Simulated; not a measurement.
Species: La2+. Configuration: [Xe] 5d1 (the NIST ground configuration).

Method: non-relativistic Kohn-Sham, PBE, spin-unpolarised, spherical densities, point nucleus; relativity is left out, which matters for an element this heavy; computed with a radial shooting solver on a logarithmic mesh with Libxc functionals.

Energy parts (eV):
total: -223751.72
kinetic: 223677.77
electron-nucleus: -528889.70
Hartree: 86799.84
exchange-correlation: -5339.62

Orbitals (lengths in bohr, moments of r in powers of bohr; <r^-3> diverges for s and p1/2):
orbital  occ.  eigenvalue (eV)  <r^-3>      <r^2>
1s          2        -36937.07       -  0.0009494
2s          2        -5726.597       -    0.01531
2p          6        -5410.812    6177    0.01145
3s          2        -1234.213       -     0.1025
3p          6        -1098.450    1198    0.09712
3d         10        -845.6907   198.7    0.07990
4s          2        -258.0282       -     0.5271
4p          6        -207.8211   255.0     0.5654
4d         10        -120.0832   34.86     0.6749
5s          2         -48.2038       -      2.945
5p          6         -34.5473   38.07      3.694
5d          1         -15.1824   3.008      7.383

The highest occupied level is 5d at -15.182 eV. Summed over all electrons, <r^2> = 48.32 bohr^2, which gives a Langevin (diamagnetic) susceptibility term of -38.3 x 10^-6 cm^3/mol. Virial ratio -V/T = 2.00033. The density falls to 0.001 e/bohr^3 at r = 3.92 bohr. The electron density at the nucleus is 1.312e+05 e/bohr^3.

Run time: the run behind this needed 0.14 s of wall time on one thread (processor not recorded).
